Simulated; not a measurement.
Species: Pa-. Configuration: [Rn] 5f2 6d2 7s2.

All-electron calculation, scalar-relativistic Kohn-Sham, r2SCAN, spin-polarised, spherical densities, finite nucleus; open shells are filled with parallel spins first (spin-orbit coupling, left out, can overturn this in heavy ions); meta-GGA in the generalised Kohn-Sham scheme; Fermi nuclear charge, rms radius 5.6995 fm; hard spherical wall at 5 bohr. Program: a radial shooting solver on a logarithmic mesh with Libxc functionals.

Energy parts (eV):
| part | energy |
|---|---|
| total | -739964.28 |
| kinetic | 865445.94 |
| electron-nucleus | -1870173.10 |
| Hartree | 277378.30 |
| exchange-correlation | -12615.42 |

Orbitals (lengths in bohr, moments of r in powers of bohr; r(max) is where P^2 peaks):
| orbital | occ. | eigenvalue (eV) | <r^2> | r(max) | <1/r> |
|---|---|---|---|---|---|
| 1s down | 1 | -113002.4 | 0.0002702 | 0.008288 | 120.2 |
| 1s up | 1 | -113002.4 | 0.0002702 | 0.008288 | 120.2 |
| 2s up | 1 | -21065.01 | 0.004040 | 0.04911 | 28.35 |
| 2s down | 1 | -21064.97 | 0.004040 | 0.04911 | 28.35 |
| 2p up | 3 | -17570.44 | 0.003592 | 0.04184 | 23.82 |
| 2p down | 3 | -17570.40 | 0.003592 | 0.04184 | 23.82 |
| 3s up | 1 | -5301.666 | 0.02584 | 0.1388 | 10.47 |
| 3s down | 1 | -5301.461 | 0.02584 | 0.1388 | 10.47 |
| 3p up | 3 | -4325.117 | 0.02761 | 0.1413 | 9.190 |
| 3p down | 3 | -4324.902 | 0.02761 | 0.1413 | 9.190 |
| 3d up | 5 | -3459.128 | 0.02300 | 0.1156 | 8.528 |
| 3d down | 5 | -3458.948 | 0.02300 | 0.1156 | 8.528 |
| 4s up | 1 | -1338.312 | 0.1197 | 0.3096 | 4.558 |
| 4s down | 1 | -1338.184 | 0.1197 | 0.3096 | 4.557 |
| 4p up | 3 | -1017.947 | 0.1392 | 0.3301 | 4.027 |
| 4p down | 3 | -1017.856 | 0.1392 | 0.3301 | 4.027 |
| 4d up | 5 | -688.1701 | 0.1525 | 0.3335 | 3.635 |
| 4d down | 5 | -688.0598 | 0.1525 | 0.3335 | 3.634 |
| 4f up | 7 | -337.4411 | 0.1540 | 0.2914 | 3.285 |
| 4f down | 7 | -337.2371 | 0.1540 | 0.2915 | 3.285 |
| 5s up | 1 | -284.5036 | 0.5233 | 0.6478 | 2.033 |
| 5s down | 1 | -283.7842 | 0.5222 | 0.6472 | 2.036 |
| 5p up | 3 | -186.6003 | 0.6641 | 0.7184 | 1.759 |
| 5p down | 3 | -185.6156 | 0.6624 | 0.7176 | 1.762 |
| 5d up | 5 | -80.9219 | 0.9378 | 0.8150 | 1.454 |
| 5d down | 5 | -79.6459 | 0.9345 | 0.8140 | 1.458 |
| 6s up | 1 | -33.1289 | 2.640 | 1.393 | 0.8580 |
| 6s down | 1 | -31.5727 | 2.622 | 1.391 | 0.8608 |
| 6p up | 3 | -10.2947 | 4.144 | 1.673 | 0.6712 |
| 6p down | 3 | -8.4778 | 4.116 | 1.664 | 0.6756 |
| 7s up | 1 | 9.6770 | 10.04 | 3.191 | 0.4142 |
| 6d up | 2 | 10.1808 | 7.793 | 2.500 | 0.4556 |
| 7s down | 1 | 11.2184 | 10.26 | 3.226 | 0.4052 |
| 5f up | 2 | 11.2234 | 3.284 | 1.122 | 0.8312 |
| 6d down | 0 | 12.1407 | 7.937 | 2.542 | 0.4518 |
| 5f down | 0 | 13.0498 | 3.234 | 1.114 | 0.8400 |
| 7p up | 0 | 18.1724 | 10.76 | 3.522 | 0.4259 |
| 7p down | 0 | 19.4363 | 10.85 | 3.529 | 0.4209 |
| 6f up | 0 | 27.8828 | 10.31 | 3.529 | 0.4781 |
| 6f down | 0 | 29.5834 | 10.39 | 3.530 | 0.4728 |
| 7d up | 0 | 34.0994 | 10.01 | 3.867 | 0.4831 |
| 7d down | 0 | 35.7232 | 9.752 | 3.864 | 0.4939 |

The highest occupied level is 5f up at 11.223 eV. The spin density at the nucleus is -8.83 e/bohr^3 (1s 0.18, 2s -1.28, 3s -4.50, 4s 7.28, 5s -22.66, 6s -8.73, 7s 20.86). Spin moment in Bohr magnetons: 4.

Timing: the run behind this needed 0.37 s of wall time on one thread (processor not recorded).
